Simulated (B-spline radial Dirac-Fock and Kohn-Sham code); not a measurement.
# What relativity does to the binding energies of Hs⁶⁺

System: hassium as Hs⁶⁺ in the configuration [Rn] 5f14 6d2 (predicted ground configuration).

Both columns are ΔSCF binding energies of the configuration average from an atomic code on a B-spline grid: non-relativistic Hartree-Fock with a point nucleus, and Dirac-Fock with a finite nucleus and the Coulomb interaction alone, averaged over the two j levels with weights 2j+1.

```tsv
shell	Hartree-Fock (eV)	Dirac-Fock (eV)	shift (eV)	shift (%)
1s	140941.4	174432.6	+33491.15	+23.76
2s	25482.0	35050.8	+9568.74	+37.55
2p	24757.9	28115.9	+3358.04	+13.56
3s	6897.7	9423.3	+2525.67	+36.62
3p	6532.1	7513.6	+981.51	+15.03
3d	5855.8	5826.1	-29.70	-0.51
4s	1991.2	2727.3	+736.13	+36.97
4p	1811.7	2091.5	+279.84	+15.45
4d	1476.8	1466.2	-10.54	-0.71
4f	1005.9	930.8	-75.10	-7.47
5s	543.1	748.0	+204.88	+37.73
5p	464.6	535.3	+70.71	+15.22
5d	322.7	314.3	-8.40	-2.60
5f	142.4	124.0	-18.35	-12.89
6s	145.8	190.8	+44.99	+30.86
6p	117.5	130.1	+12.55	+10.68
6d	78.00	75.13	-2.87	-3.67
```

Relativity binds 1s, 2s, 2p, 3s, 3p, 4s, 4p, 5s, 5p, 6s, 6p more strongly, among those listed most of all 5s in relative terms, and 3d, 4d, 4f, 5d, 5f, 6d more weakly, because the contracted s and p shells screen the nucleus better.

Values without a named source are computed, but for edge energies of neutral atoms, which are taken from tables.
